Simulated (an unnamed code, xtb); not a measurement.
Species: CdS, net charge 0, singlet state. SMILES: [S]=[Cd]

Atoms: Cd1, S2. Bonds: Cd1-S2.

Optimised bond lengths (Å) and angles (degrees) at several levels: GFN-FF with xtb; B3LYP-D3(BJ)/def2-TZVP with the unnamed code; PBE0/def2-TZVP with the unnamed code.

```json
[
 {"coordinate": "Cd1-S2", "GFN-FF": "2.208", "B3LYP-D3(BJ)/def2-TZVP": "2.269", "PBE0/def2-TZVP": "2.239"}
]
```
